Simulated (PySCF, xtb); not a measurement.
acetate (C2H3O2), SMILES [O-]C(=O)C, charge -1.

GFN2-xTB (xtb 6.7.1) at its own geometry gives an orbital gap of 5.33 eV.

Geometry optimised at PBE0-D3(BJ)/def2-SVPD.

Q: What does PBE/def2-TZVPD (PySCF) give? (The exact figures need the calculation; the answer reports its results.)

A: gap 3.21 eV (levels 0.41 and 3.62 eV).
